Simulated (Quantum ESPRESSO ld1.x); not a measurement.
Values are calculated unless marked as measured or tabulated.
Cf+, 97 electrons, occupied as [Rn] 5f9.5 7s1 7p0.5 (fractional occupations, a model configuration).

Level of theory: Dirac Kohn-Sham, revPBE, spin-unpolarised, spherical densities, point nucleus; open shells fill j = l - 1/2 first (ld1.x of Quantum ESPRESSO 7.5).

Energy parts (eV):
| part | energy |
|---|---|
| total | -900957 |
| kinetic | 1151000 |
| electron-nucleus | -2369167 |
| Hartree | 331908 |
| exchange-correlation | -14698 |

Orbitals (lengths in bohr, moments of r in powers of bohr; r(90%) holds 90 % of the orbital's charge):
| orbital | occ. | eigenvalue (eV) | r(90%) | <r> |
|---|---|---|---|---|
| 1s1/2 | 2 | -135466 | 0.0231 | 0.01237 |
| 2s1/2 | 2 | -25931.5 | 0.0813 | 0.05106 |
| 2p1/2 | 2 | -25039.8 | 0.0700 | 0.04099 |
| 2p3/2 | 4 | -19766.7 | 0.0848 | 0.05209 |
| 3s1/2 | 2 | -6681.57 | 0.197 | 0.1334 |
| 3p1/2 | 2 | -6279.08 | 0.190 | 0.1249 |
| 3p3/2 | 4 | -5043.74 | 0.217 | 0.1448 |
| 3d3/2 | 4 | -4428.60 | 0.193 | 0.1244 |
| 3d5/2 | 6 | -4188.03 | 0.201 | 0.1301 |
| 4s1/2 | 2 | -1770.05 | 0.413 | 0.2883 |
| 4p1/2 | 2 | -1585.91 | 0.414 | 0.2858 |
| 4p3/2 | 4 | -1253.68 | 0.467 | 0.3240 |
| 4d3/2 | 4 | -967.643 | 0.471 | 0.3182 |
| 4d5/2 | 6 | -908.122 | 0.486 | 0.3293 |
| 4f5/2 | 6 | -531.318 | 0.482 | 0.3132 |
| 4f7/2 | 8 | -515.006 | 0.489 | 0.3185 |
| 5s1/2 | 2 | -410.210 | 0.831 | 0.5895 |
| 5p1/2 | 2 | -335.567 | 0.866 | 0.6090 |
| 5p3/2 | 4 | -251.239 | 0.980 | 0.6896 |
| 5d3/2 | 4 | -143.190 | 1.10 | 0.7579 |
| 5d5/2 | 6 | -130.672 | 1.14 | 0.7856 |
| 6s1/2 | 2 | -65.4906 | 1.85 | 1.299 |
| 6p1/2 | 2 | -43.4723 | 2.09 | 1.448 |
| 6p3/2 | 4 | -30.2059 | 2.48 | 1.711 |
| 5f5/2 | 6 | -14.4253 | 1.85 | 1.148 |
| 5f7/2 | 3.5 | -12.7641 | 1.92 | 1.189 |
| 7s1/2 | 1 | -10.2756 | 5.03 | 3.479 |
| 7p1/2 | 0.5 | -6.6128 | 6.32 | 4.322 |
| 7p3/2 | 0 | -5.4622 | 7.29 | 5.014 |

The highest occupied level is 7p1/2 at -6.613 eV. The density falls to 0.001 e/bohr^3 at r = 4.73 bohr. Summed over all electrons, <r^2> = 76.36 bohr^2, which gives a Langevin (diamagnetic) susceptibility term of -60.5 x 10^-6 cm^3/mol.

Timing: the calculation behind this needed 2 s on one thread (processor not recorded).
